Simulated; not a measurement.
Results of a calculation; reference values are marked as such.
Species: Xe4+. Configuration: [Kr] 4d10 5s2 5p1 6p1 (not the ground configuration).

Code: a radial shooting solver on a logarithmic mesh with Libxc functionals. Model: scalar-relativistic Kohn-Sham, r2SCAN, spin-polarised, spherical densities, finite nucleus; open shells are filled with parallel spins first (spin-orbit coupling, left out, can overturn this in heavy ions); meta-GGA in the generalised Kohn-Sham scheme; Fermi nuclear charge, rms radius 4.7859 fm.

Energy parts (Ry):
total: -14886.03064
kinetic: 15654.73668
electron-nucleus: -35834.59551
Hartree: 5664.63925
exchange-correlation: -370.81106

Orbitals (lengths in bohr, moments of r in powers of bohr):
orbital  occ.  eigenvalue (Ry)   <1/r>
1s up       1        -2534.661   58.10
1s down     1        -2534.653   58.10
2s up       1        -399.1076   13.35
2s down     1        -399.1065   13.35
2p up       3        -358.2982   12.73
2p down     3        -358.2929   12.73
3s up       1        -85.27538   4.808
3s down     1        -85.27118   4.808
3p up       3        -72.01010   4.561
3p down     3        -72.00430   4.561
3d up       5        -52.36790   4.311
3d down     5        -52.36181   4.311
4s up       1        -18.75912   1.947
4s down     1        -18.74513   1.946
4p up       3        -14.52928   1.790
4p down     3        -14.51611   1.789
4d up       5         -8.32989   1.522
4d down     5         -8.30939   1.525
5s up       1         -4.94705  0.7794
5s down     1         -4.81451  0.7825
5p up       1         -3.85437  0.6875
5p down     0         -3.70513  0.6951
5d up       0         -2.38496  0.5242
5d down     0         -2.10904  0.5800
6s up       0         -2.08428  0.3650
6p up       1         -1.75187  0.3322

The highest occupied level is 6p up at -23.835 eV. The configuration is held as typed, so some empty levels lie below it. Spin moment in Bohr magnetons: 2. Summed over all electrons, <r^2> = 42.76 bohr^2, which gives a Langevin (diamagnetic) susceptibility term of -33.9 x 10^-6 cm^3/mol.

Timing: the calculation behind this took 0.25 s of wall time on one thread (processor not recorded).
